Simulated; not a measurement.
input.yaml

```yaml
crystal:
  periodic: [false, false, false]
  atoms:
    - { symbol: C, position_ang: [0.6936, -2.3473, -0.7465] }
    - { symbol: Si, position_ang: [0.6119, -0.5472, -0.1941] }
    - { symbol: C, position_ang: [1.0025, 0.6399, -1.5635] }
    - { symbol: S, position_ang: [-1.2822, -0.0775, 0.5302] }
    - { symbol: C, position_ang: [-1.1007, 1.4512, 1.4148] }
    - { symbol: S, position_ang: [-2.6794, 2.0777, 2.0752] }
    - { symbol: H, position_ang: [-0.0346, -2.4688, -1.5732] }
    - { symbol: H, position_ang: [0.4218, -2.9698, 0.0479] }
    - { symbol: H, position_ang: [1.6444, -2.5652, -1.0754] }
    - { symbol: H, position_ang: [1.5513, -0.3534, 0.9675] }
    - { symbol: H, position_ang: [0.3212, 0.5558, -2.3624] }
    - { symbol: H, position_ang: [2.0572, 0.4512, -1.9256] }
    - { symbol: H, position_ang: [0.9664, 1.701, -1.2134] }
    - { symbol: H, position_ang: [-0.7029, 2.2359, 0.7954] }
    - { symbol: H, position_ang: [-0.4239, 1.2784, 2.2772] }
    - { symbol: H, position_ang: [-3.0696, 0.9154, 2.5901] }
basis:
  gaussian: { orbitals: "6-31G*" }
hamiltonian:
  xc: pbe0
relax:
  f_tol: 0.02
  max_steps: 40
scf:
  lower_state_search: "off"
```

Command:

```bash
$ dft run input.yaml --threads 2 --pin off --max-ram 3072MiB --backend cpu --events-out ev --progress --plain --runs-dir out
```

Hardware: 2 threads of Arm Neoverse N1, with other jobs on the host.

Task: Roughly how long does this run take, and how much memory?

Result: 80 s, with a peak of 0.28 GiB, for 12 ionic steps.
